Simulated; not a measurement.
Ionisation ladder of hassium, from Hs I to Hs IX. Each ion is in the ground configuration listed by NIST, and IE = E(next ion) - E(this ion). Calculated with a radial shooting solver on a logarithmic mesh with Libxc functionals: non-relativistic Kohn-Sham, r2SCAN, spin-polarised, spherical densities, point nucleus; open shells are filled with parallel spins first (spin-orbit coupling, left out, can overturn this in heavy ions); meta-GGA in the generalised Kohn-Sham scheme; relativity is left out, which matters for an element this heavy.

[
 {"species": "Hs I", "configuration": "[Rn] 5f14 6d6 7s2", "IE, Delta-SCF (eV)": "11.017", "-e(HOMO) (eV)": "4.264", "HOMO": "7s down", "IE, NIST (eV)": "7.6", "kind": "semi-emp.", "error (eV)": "+3.417"},
 {"species": "Hs II", "configuration": "[Rn] 5f14 6d5 7s2", "IE, Delta-SCF (eV)": "13.281", "-e(HOMO) (eV)": "10.917", "HOMO": "7s down", "IE, NIST (eV)": "18.2", "kind": "semi-emp.", "error (eV)": "-4.919"},
 {"species": "Hs III", "configuration": "[Rn] 5f14 6d5 7s1", "IE, Delta-SCF (eV)": "32.911", "-e(HOMO) (eV)": "19.116", "HOMO": "7s up", "IE, NIST (eV)": "29.3", "kind": "semi-emp.", "error (eV)": "+3.611"},
 {"species": "Hs IV", "configuration": "[Rn] 5f14 6d4 7s1", "IE, Delta-SCF (eV)": "30.889", "-e(HOMO) (eV)": "27.649", "HOMO": "7s up", "IE, NIST (eV)": "37.7", "kind": "semi-emp.", "error (eV)": "-6.811"},
 {"species": "Hs V", "configuration": "[Rn] 5f14 6d4", "IE, Delta-SCF (eV)": "53.717", "-e(HOMO) (eV)": "47.569", "HOMO": "6d up", "IE, NIST (eV)": "51.2", "kind": "semi-emp.", "error (eV)": "+2.517"},
 {"species": "Hs VI", "configuration": "[Rn] 5f14 6d3", "IE, Delta-SCF (eV)": "66.355", "-e(HOMO) (eV)": "59.956", "HOMO": "6d up", "IE, NIST (eV)": "64.0", "kind": "semi-emp.", "error (eV)": "+2.355"},
 {"species": "Hs VII", "configuration": "[Rn] 5f14 6d2", "IE, Delta-SCF (eV)": "79.423", "-e(HOMO) (eV)": "72.827", "HOMO": "6d up", "IE, NIST (eV)": "78.1", "kind": "semi-emp.", "error (eV)": "+1.323"},
 {"species": "Hs VIII", "configuration": "[Rn] 5f14 6d1", "IE, Delta-SCF (eV)": "92.766", "-e(HOMO) (eV)": "86.068", "HOMO": "6d up", "IE, NIST (eV)": "91.7", "kind": "semi-emp.", "error (eV)": "+1.066"},
 {"species": "Hs IX", "configuration": "[Rn] 5f14", "IE, Delta-SCF (eV)": "177.65", "-e(HOMO) (eV)": "140.40", "HOMO": "6p", "IE, NIST (eV)": "160", "kind": "theory", "error (eV)": "+17.8"}
]

Reference values: NIST Atomic Spectra Database (exp. = measured, semi-emp. = semi-empirical, theory = theoretical value adopted there). The ionisation energy per charge of the ion left behind rises most, in proportion, at Hs IX ([Rn] 5f14), from 11.596 to 19.739 eV. Against the entries that are not theoretical the mean signed error is +3.0 % and the largest +45.0 %. Relativity is left out here, which matters for elements this heavy. Open shells are spherical and high-spin; term and fine-structure splittings are not resolved. Where the value falls from one ion to the next, the NIST configurations are not the lowest of this model.

Cost: 10 timed runs behind this needed 0.2 to 2.8 s of wall time each (median 0.22 s), on one thread (processor not recorded).
